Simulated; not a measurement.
Reactions of C$_{3}$H$_{6}$FNSi (`N=CC1(F)C[SiH2]1`).

Isolated molecules relaxed with PBE0-D4/def2-TZVP; ΔE leaves out vibrations. CBS: MP2 limit from def2 TZ/QZ plus the TZ coupled-cluster correction, frozen cores. This one scheme is used for every species. DFT in def2-TZVPP. Elements past krypton have def2 core potentials. For Se, Te outer-core shells are correlated without core-valence functions, which leaves a few kJ/mol of doubt a bond. Scalar relativity is left out up to krypton. One conformer a species, not always the lowest.

```
                                                            reaction  ωB97M-V (kJ/mol)  B2PLYP (kJ/mol)  ωB97X-V (kJ/mol)  CCSD(T)/CBS(def2) (kJ/mol)
               `N=CC1(F)C[SiH2]1` + `OCF` → `N=COCF` + `FC1C[SiH2]1`                35               33                32                          40
            `N=CC1(F)C[SiH2]1` + H₂Se → `FC1([SeH])C[SiH2]1` + `C=N`                40               39                40                          35
                 `N=CC1(F)C[SiH2]1` + H–F → `FC1(F)C[SiH2]1` + `C=N`                59               61                56                          72
`N=CC1(F)C[SiH2]1` + `[SiH3][TeH]` → `N=C[Te][SiH3]` + `FC1C[SiH2]1`                33               25                34                          25
```

Largest T1 diagnostic: 0.014, for `N=C[Te][SiH3]`.

Wall times of runs on species here (2 to 12 atoms): PBE0-D4/def2-TZVPP single point (11 runs), 0.15 to 4.2 s each; CCSD(T)/def2-TZVPP single point (11 runs), 0.25 s to 4.7 min each. They ran on 2 to 4 threads of various AMD EPYC and Arm Neoverse processors (where recorded). Some hosts were shared with other jobs. The program was a development build.
